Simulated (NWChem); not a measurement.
|  | SMILES | formula | geometry optimised at |
|---|---|---|---|
| A | CC(=O)[SiH3] | C2H6OSi | PBE0/def2-SVP |
| B | C1OC[SiH2]1 | C2H6OSi | PBE0/def2-SVP |
| C | OC[SiH](F)F | CH4F2OSi | B3LYP/6-31G* (spherical d) |
| D | O[Si@@H](F)CF | CH4F2OSi | B3LYP/6-31G* (spherical d) |

**Question.** Rank by dipole moment, lowest first, as NWChem gives it at TPSSh/def2-TZVP. Flexible species stand in one conformer each, which need not be the lowest.

**Answer.** B (1.42 D), D (1.96 D), A (2.43 D), C (2.70 D)
